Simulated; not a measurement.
Values are calculated unless marked as measured or tabulated.
Species: No6+. Configuration: [Rn] 5f10.

Level of theory: Dirac Kohn-Sham, BLYP, spin-unpolarised, spherical densities, point nucleus; open shells fill j = l - 1/2 first (a radial shooting solver on a logarithmic mesh with Libxc functionals).

Energy parts (hartree):
part                       energy
total                 -36805.0909
kinetic                48535.9231
electron-nucleus      -97950.9795
Hartree                13192.1431
exchange-correlation    -582.1776

Orbitals (lengths in bohr, moments of r in powers of bohr):
orbital,occ.,eigenvalue (hartree),<1/r>
1s1/2,2,-5516.113,151.4
2s1/2,2,-1075.669,39.23
2p1/2,2,-1039.828,39.00
2p3/2,4,-800.9217,25.71
3s1/2,2,-282.4560,14.02
3p1/2,2,-266.3352,13.87
3p3/2,4,-209.8037,10.34
3d3/2,4,-185.6938,10.24
3d5/2,6,-175.0374,9.621
4s1/2,2,-78.43968,5.999
4p1/2,2,-70.99811,5.871
4p3/2,4,-55.50911,4.662
4d3/2,4,-44.13784,4.492
4d5/2,6,-41.42915,4.271
4f5/2,6,-26.44749,4.039
4f7/2,8,-25.68578,3.957
5s1/2,2,-20.69056,2.735
5p1/2,2,-17.59250,2.617
5p3/2,4,-13.48285,2.153
5d3/2,4,-9.02804,1.942
5d5/2,6,-8.41793,1.854
6s1/2,2,-5.34318,1.188
6p1/2,2,-4.33784,1.081
6p3/2,4,-3.54936,0.8985
5f5/2,6,-3.40473,1.424
5f7/2,4,-3.30047,1.390

The highest occupied level is 5f7/2 at -89.810 eV. Summed over all electrons, <r^2> = 38.27 bohr^2, which gives a Langevin (diamagnetic) susceptibility term of -30.3 x 10^-6 cm^3/mol. The density falls to 0.001 e/bohr^3 at r = 2.91 bohr. For comparison, the ionisation energy in NIST's Atomic Spectra Database is 97 eV (theoretical). In exact Kohn-Sham theory the highest level is minus the ionisation energy, but local and semilocal functionals leave it too shallow, through self-interaction and a potential that decays too fast; potentials with the right tail come closer.

Beside tabulated values, note that spin-unpolarised runs miss the spin-polarisation part of the exchange energy of open shells.

Time and hardware: the calculation behind this took 0.23 s (wall time) on one thread (processor not recorded).
